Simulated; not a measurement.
Input (HF/aug-cc-pVQZ):

Input:
```yaml
crystal:
  periodic: [false, false, false]
  atoms:
    - {symbol: F, position_ang: [-0.84442754, -1.21264784, -0.50851344]}
    - {symbol: As, position_ang: [0.00430976, -0.00973490, 0.39902916]}
    - {symbol: F, position_ang: [1.47486281, -0.10210959, -0.50647003]}
    - {symbol: F, position_ang: [-0.64623773, 1.35045204, -0.44812347]}
basis:
  gaussian:
    orbitals: aug-cc-pVQZ
hamiltonian:
  xc: hf
total_charge: 1
magnetization: {spin_polarized: true, initial_magnetization: 1}
```

Output:

```
WARN dft: RAYON_NUM_THREADS=1 ignored (pool sized by the plan → 1); use --threads N
Functional definition: HF
integrals: 0.33 GiB planned
1536 factors; their error is unknown
mean field: 1.67 GiB planned
mean field evaluation 1: about -68898.3066 eV, gradient 5.3e1 eV
mean field evaluation 2: about -68902.0425 eV, gradient 4.6e1 eV
mean field evaluation 4: about -68907.7268 eV, gradient 1.5e0 eV
mean field evaluation 8: about -68907.7528 eV, gradient 1.4e-1 eV
mean field evaluation 16: about -68899.0105 eV, gradient 5.3e1 eV
mean field evaluation 32: about -68905.2838 eV, gradient 5.1e0 eV
mean field -68908.46967961 eV, -2532.3395528874 hartree, gradient 1.3e-5 eV, S^2 0.785781; 0 other end points of the search recorded, 0 dependent functions left out
reference -68908.46967961 eV, -2532.3395528874 hartree; 30, 29 occupied and 303, 304 virtual orbitals, 1536 factors
Total energy: -68908.46967961 eV, -2532.3395528874 hartree
```
